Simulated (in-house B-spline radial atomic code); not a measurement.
Ionisation energies along the 52-electron series, configuration [Kr] 4d10 4f6, as differences of self-consistent energies. Dirac energy differences include first-order Breit, QED and recoil terms. NIST's values go from ground level to ground level; the uncertainty of those that are theory runs from under 0.1 % in few-electron ions to several per cent in heavy many-electron ones. Computed with a B-spline radial code for spherical atoms: Dirac-Hartree-Fock, average of the configuration, finite nuclei.

```json
{"ion": "Ir25+", "configuration after": "[Kr] 4d10 4f5", "ionisation energy (eV)": "795.5", "IE/(q+1)² (eV)": "1.1768", "Breit and QED recoil part (eV)": "0.060948", "tabulated value (eV)": "820", "tabulated kind": "tabulated theory", "computed minus tabulated (eV)": "-24.5"}
{"ion": "Pt26+", "configuration after": "[Kr] 4d10 4f5", "ionisation energy (eV)": "852.6", "IE/(q+1)² (eV)": "1.1696", "Breit and QED recoil part (eV)": "0.050652", "tabulated value (eV)": "870", "tabulated kind": "tabulated theory", "computed minus tabulated (eV)": "-17.4"}
{"ion": "Au27+", "configuration after": "[Kr] 4d10 4f5", "ionisation energy (eV)": "911.5", "IE/(q+1)² (eV)": "1.1626", "Breit and QED recoil part (eV)": "0.038939", "tabulated value (eV)": "930", "tabulated kind": "tabulated theory", "computed minus tabulated (eV)": "-18.5"}
{"ion": "Hg28+", "configuration after": "[Kr] 4d10 4f5", "ionisation energy (eV)": "972.1", "IE/(q+1)² (eV)": "1.1559", "Breit and QED recoil part (eV)": "0.025771", "tabulated value (eV)": "990", "tabulated kind": "tabulated theory", "computed minus tabulated (eV)": "-17.9"}
{"ion": "Tl29+", "configuration after": "[Kr] 4d10 4f5", "ionisation energy (eV)": "1034.5", "IE/(q+1)² (eV)": "1.1494", "Breit and QED recoil part (eV)": "0.011112", "tabulated value (eV)": "1060", "tabulated kind": "tabulated theory", "computed minus tabulated (eV)": "-25.5"}
{"ion": "Pb30+", "configuration after": "[Kr] 4d10 4f5", "ionisation energy (eV)": "1098.6", "IE/(q+1)² (eV)": "1.1431", "Breit and QED recoil part (eV)": "-0.0050841", "tabulated value (eV)": "1120", "tabulated kind": "tabulated theory", "computed minus tabulated (eV)": "-21.4"}
{"ion": "Bi31+", "configuration after": "[Kr] 4d10 4f5", "ionisation energy (eV)": "?", "IE/(q+1)² (eV)": "?", "Breit and QED recoil part (eV)": "?", "tabulated value (eV)": "?", "tabulated kind": "tabulated theory", "computed minus tabulated (eV)": "?"}
{"ion": "Po32+", "configuration after": "[Kr] 4d10 4f5", "ionisation energy (eV)": "?", "IE/(q+1)² (eV)": "?", "Breit and QED recoil part (eV)": "?", "tabulated value (eV)": "?", "tabulated kind": "tabulated theory", "computed minus tabulated (eV)": "?"}
{"ion": "At33+", "configuration after": "[Kr] 4d10 4f5", "ionisation energy (eV)": "1301.3", "IE/(q+1)² (eV)": "1.1257", "Breit and QED recoil part (eV)": "-0.063203", "tabulated value (eV)": "1320", "tabulated kind": "tabulated theory", "computed minus tabulated (eV)": "-18.7"}
{"ion": "Rn34+", "configuration after": "[Kr] 4d10 4f5", "ionisation energy (eV)": "1372.3", "IE/(q+1)² (eV)": "1.1202", "Breit and QED recoil part (eV)": "-0.08591", "tabulated value (eV)": "1390", "tabulated kind": "tabulated theory", "computed minus tabulated (eV)": "-17.7"}
{"ion": "Fr35+", "configuration after": "[Kr] 4d10 4f5", "ionisation energy (eV)": "1445.0", "IE/(q+1)² (eV)": "1.115", "Breit and QED recoil part (eV)": "-0.11032", "tabulated value (eV)": "1460", "tabulated kind": "tabulated theory", "computed minus tabulated (eV)": "-15.0"}
{"ion": "Ra36+", "configuration after": "[Kr] 4d10 4f5", "ionisation energy (eV)": "1519.5", "IE/(q+1)² (eV)": "1.1099", "Breit and QED recoil part (eV)": "-0.1365", "tabulated value (eV)": "1530", "tabulated kind": "tabulated theory", "computed minus tabulated (eV)": "-10.5"}
{"ion": "Ac37+", "configuration after": "[Kr] 4d10 4f5", "ionisation energy (eV)": "1595.7", "IE/(q+1)² (eV)": "1.1051", "Breit and QED recoil part (eV)": "-0.16446", "tabulated value (eV)": "1610", "tabulated kind": "tabulated theory", "computed minus tabulated (eV)": "-14.3"}
{"ion": "Th38+", "configuration after": "[Kr] 4d10 4f5", "ionisation energy (eV)": "1673.6", "IE/(q+1)² (eV)": "1.1003", "Breit and QED recoil part (eV)": "-0.19431", "tabulated value (eV)": "1680", "tabulated kind": "tabulated theory", "computed minus tabulated (eV)": "-6.4"}
{"ion": "Pa39+", "configuration after": "[Kr] 4d10 4f5", "ionisation energy (eV)": "1753.2", "IE/(q+1)² (eV)": "1.0958", "Breit and QED recoil part (eV)": "-0.22598", "tabulated value (eV)": "1760", "tabulated kind": "tabulated theory", "computed minus tabulated (eV)": "-6.8"}
{"ion": "U40+", "configuration after": "[Kr] 4d10 4f5", "ionisation energy (eV)": "1834.6", "IE/(q+1)² (eV)": "1.0914", "Breit and QED recoil part (eV)": "-0.25965", "tabulated value (eV)": "1830", "tabulated kind": "tabulated theory", "computed minus tabulated (eV)": "4.6"}
{"ion": "Np41+", "configuration after": "[Kr] 4d10 4f5", "ionisation energy (eV)": "?", "IE/(q+1)² (eV)": "?", "Breit and QED recoil part (eV)": "?", "tabulated value (eV)": "?", "tabulated kind": "tabulated theory", "computed minus tabulated (eV)": "?"}
{"ion": "Pu42+", "configuration after": "[Kr] 4d10 4f5", "ionisation energy (eV)": "2002.4", "IE/(q+1)² (eV)": "1.083", "Breit and QED recoil part (eV)": "-0.33285", "tabulated value (eV)": "1990", "tabulated kind": "tabulated theory", "computed minus tabulated (eV)": "12.4"}
```

**Question.** Fill in the row of Bi31+.

**Answer.** ionisation energy (eV): 1164.4; IE/(q+1)² (eV): 1.1371; Breit and QED recoil part (eV): -0.022841; tabulated value (eV): 1180; computed minus tabulated (eV): -15.6.

**Question.** Fill in the row of Po32+.

**Answer.** ionisation energy (eV): 1232.0; IE/(q+1)² (eV): 1.1313; Breit and QED recoil part (eV): -0.042209; tabulated value (eV): 1250; computed minus tabulated (eV): -18.0.

**Question.** Fill in the row of Np41+.

**Answer.** ionisation energy (eV): 1917.7; IE/(q+1)² (eV): 1.0871; Breit and QED recoil part (eV): -0.2952; tabulated value (eV): 1910; computed minus tabulated (eV): 7.7.

Where a p, d or f electron is removed, the computed value is a mean over both j, so part of the spin-orbit splitting enters the gap to the tabulated one, beside averaging over terms, missing correlation and the tabulated value's own uncertainty.

Time and hardware: 36 timed runs behind this took 0.6 to 2.3 s of wall time each (median 0.94 s), on one thread (processor not recorded).
